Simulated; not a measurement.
Problem. All-electron atom: Db3+ in [Rn] 5f14 6d1.5 7d0.5 (fractional occupations, a model configuration). Method: scalar-relativistic Kohn-Sham, PBEsol, spin-unpolarised, spherical densities, finite nucleus; Fermi nuclear charge, rms radius 5.96 fm (estimated from 0.836 A^(1/3) + 0.57 fm); computed with a radial shooting solver on a logarithmic mesh with Libxc functionals. Some entries of the table are withheld. Estimate them.

orbital  occ.  eigenvalue (eV)  r(max) (bohr)  <r> (bohr)
1s          2        -161609.1       0.006216     0.01106
2s          2        -31919.93        0.03881     0.04636
2p          6        -25030.04        0.03477         (1)
3s          2        -8412.028         0.1112         (2)
3p          6        -6553.483         0.1176      0.1279
3d         10        -5263.561        0.09689      0.1173
4s          2              (3)         0.2464      0.2573
4p          6        -1724.673         0.2704      0.2836
4d         10              (4)         0.2728      0.2928
4f         14        -752.3921         0.2315      0.2806
5s          2        -581.0107         0.4961      0.5154
5p          6        -384.1709            (5)      0.5894
5d         10        -211.4190         0.6209      0.6746
6s          2        -114.0754          1.021       1.107
6p          6         -66.7085          1.245       1.390
5f         14         -53.6948         0.7218      0.8939
7s          0         -30.0936          2.363       2.596
6d        1.5         -29.6301          1.698       2.011
7p          0         -20.6084          3.088       3.396
7d        0.5         -12.7255          4.642         (6)

Solution. 
(1) 2p <r> (bohr): 0.04521
(2) 3s <r> (bohr): 0.1203
(3) 4s eigenvalue (eV): -2328.085
(4) 4d eigenvalue (eV): -1233.167
(5) 5p r(max) (bohr): 0.5604
(6) 7d <r> (bohr): 4.856

Timing: the run behind this took 0.21 s on one thread (processor not recorded).
